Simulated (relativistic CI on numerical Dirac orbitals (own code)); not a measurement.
**Inner-shell lines of K**

These numbers are calculated, not measured: Dirac-Coulomb-Breit CI, KLI orbitals optimised for each configuration, QED by a radiative potential, unscaled Slater integrals (own radial code, finite nucleus).

Configurations in the expansion (outside the closed core 2s2 2p6 3s2 3p6): 1s2 4s, 1s 4s 4p, 1s 4s 5p, 1s 4p2, 1s2 4p, 1s 4p 5p. Levels of other configurations are missing.

The table holds the strongest lines. The upper levels have an inner-shell vacancy. Auger decay, open to those above the ionisation limit, is not computed, and radiative decays to configurations outside the model are missing too. Absolute energies can be off by a few tenths of a per cent, and with unscaled integrals term splittings come out 10 to 25 % too wide, so close lines can change order. LS names give the leading component, which can be well under half, for lower levels too. Brackets number the levels in order of energy.

```
E (eV)                  Upper               Lower   A (s⁻¹)  gA (s⁻¹)
3609.7   1s 4s 4p 2P°_1/2 [7]   1s2 4s 2S_1/2 [1]  3.34e+11  6.69e+11
3609.7   1s 4s 4p 2P°_3/2 [8]   1s2 4s 2S_1/2 [1]  3.34e+11  1.34e+12
3611.2     1s 4p2 2P_1/2 [19]  1s2 4p 2P°_3/2 [3]  2.48e+11  4.96e+11
3611.2     1s 4p2 2P_1/2 [19]  1s2 4p 2P°_1/2 [2]  5.01e+11  1.00e+12
3611.2     1s 4p2 2P_3/2 [20]  1s2 4p 2P°_3/2 [3]  6.18e+11  2.47e+12
3611.2     1s 4p2 2P_3/2 [20]  1s2 4p 2P°_1/2 [2]  1.28e+11  5.13e+11
3611.5   1s 4s 4p 2P°_3/2 [9]   1s2 4s 2S_1/2 [1]  3.53e+10  1.41e+11
3611.7     1s 4p2 2D_5/2 [23]  1s2 4p 2P°_3/2 [3]  2.40e+11  1.44e+12
3611.8     1s 4p2 2D_3/2 [24]  1s2 4p 2P°_3/2 [3]  4.36e+10  1.74e+11
3611.8     1s 4p2 2D_3/2 [24]  1s2 4p 2P°_1/2 [2]  1.95e+11  7.78e+11
3612.3  1s 4s 5p 2P°_1/2 [14]   1s2 4s 2S_1/2 [1]  6.89e+10  1.38e+11
3612.3  1s 4s 5p 2P°_3/2 [15]   1s2 4s 2S_1/2 [1]  7.00e+10  2.80e+11
3612.6     1s 4p2 2S_1/2 [25]  1s2 4p 2P°_3/2 [3]  1.39e+11  2.79e+11
3612.6     1s 4p2 2S_1/2 [25]  1s2 4p 2P°_1/2 [2]  6.67e+10  1.33e+11
3612.7  1s 4s 5p 2P°_3/2 [21]   1s2 4s 2S_1/2 [1]  5.32e+10  2.13e+11
3612.7  1s 4s 5p 2P°_1/2 [22]   1s2 4s 2S_1/2 [1]  5.42e+10  1.08e+11
3613.5   1s 4p 5p 2D_3/2 [32]  1s2 4p 2P°_1/2 [2]  6.52e+10  2.61e+11
3613.5   1s 4p 5p 2D_5/2 [33]  1s2 4p 2P°_3/2 [3]  7.48e+10  4.49e+11
3613.6   1s 4p 5p 2P_3/2 [39]  1s2 4p 2P°_3/2 [3]  3.69e+10  1.48e+11
3613.7   1s 4p 5p 2S_1/2 [40]  1s2 4p 2P°_3/2 [3]  5.94e+10  1.19e+11
```

Cost: the calculation behind this took 0.2 s of wall time on one thread (processor not recorded).
